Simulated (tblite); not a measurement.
Write Cartesian coordinates for `FC(F)(F)C[SiH2]P` as optimised with GFN2-xTB.

```
atom  x, y, z in Å
F1    -1.781   -0.068    1.515
C2    -1.910   -0.127    0.177
F3    -2.275    1.107   -0.214
F4    -2.975   -0.916   -0.055
C5    -0.663   -0.597   -0.496
Si6    0.764    0.624   -0.127
P7     2.499   -0.171   -1.298
H8    -0.863   -0.660   -1.565
H9    -0.450   -1.603   -0.134
H10    0.942    0.695    1.327
H11    0.401    1.939   -0.658
H12    2.940   -1.047   -0.321
H13    3.366    0.825   -0.890
```

Orientation and origin are arbitrary. Atoms count from 1 in this order. All 3 C–F bonds measure 1.344 to 1.346 Å. P7 (three-coordinate phosphorus) is pyramidal (angles 95.9°, 94.3° and 92.8°, sum 282.9°, 0.83 Å off the plane of its three neighbours). Si6 (SiH2 silicon) is distorted tetrahedral (angles from 104.5° to 116.2°).

Bonds between heavy atoms (Å): F1–C2 1.345, C2–F3 1.344, C2–F4 1.346, C2–C5 1.493, C5–Si6 1.915, Si6–P7 2.240.

The geometry is computed with GFN2-xTB (gas phase).

Its GFN2-xTB frequencies are all real (lowest 29 cm⁻¹). One conformer, not necessarily the lowest (C2–C5–Si6–P7 -177°, C5–Si6–P7–H -87° and 180°).

Hardware: an Intel Xeon 6975P-C with one thread, no GPU, shared host with 192 logical CPUs at a one-minute load of 73. Cost: 0.46 s. These figures are those of the optimisation.
